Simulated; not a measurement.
Molecule: C$_{4}$H$_{9}$O, charge 0, multiplicity 2. It need not be the lowest isomer of its formula. 
Structure (B3LYP-D3(BJ)/def2-TZVP minimum search):
```xyz
14

C     -1.5872    -0.8095    -0.3891
C     -0.4879     0.0590     0.2198
C     -0.4238     1.4392    -0.4280
C      0.8632    -0.6557     0.1177
O      1.9248    -0.0221     0.6858
H     -2.5630    -0.3325    -0.2864
H     -1.6419    -1.7883     0.0932
H     -1.4097    -0.9716    -1.4562
H     -0.6949     0.1855     1.2881
H     -0.2590     1.3528    -1.5063
H      0.3920     2.0276    -0.0074
H     -1.3554     1.9872    -0.2768
H      0.8081    -1.6941     0.4940
H      1.1405    -0.7875    -0.9512
```
Charge 0, spin multiplicity 2.

Total electronic energies in hartree. Cores are frozen in the correlated levels unless marked. UHF or UKS for open shells. Spin-orbit coupling is left out. No relativistic terms. CBS(X,Y): correlation extrapolated as X^-3; Hartree-Fock from the larger set.

```json
[
 {"level": "BLYP-D3(BJ)/def2-TZVPD", "program": "unnamed code + dftd3", "energy (Eh)": "-233.00040"},
 {"level": "PBE0/def2-SVP", "program": "unnamed code", "energy (Eh)": "-232.55224"},
 {"level": "r2SCANh/def2-TZVPD", "program": "unnamed code", "energy (Eh)": "-232.94182"},
 {"level": "LC-wPBE-D3(BJ)/def2-TZVPD", "program": "unnamed code + dftd3", "energy (Eh)": "-232.95631"},
 {"level": "CCSD/cc-pVTZ", "program": "unnamed code", "energy (Eh)": "-232.56560"},
 {"level": "CCSD/cc-pwCVTZ", "program": "unnamed code", "energy (Eh)": "-232.57780"},
 {"level": "CCSD/cc-pVQZ", "program": "unnamed code", "energy (Eh)": "-232.63167"},
 {"level": "CCSD(T)/STO-3G", "program": "unnamed code", "energy (Eh)": "-228.99209"},
 {"level": "CCSD(T)/CBS(cc-pVTZ,cc-pVQZ)", "program": "unnamed code", "energy (Eh)": "-232.7108"}
]
```

Totals of different functionals don't rank their quality; only differences between species are comparable.
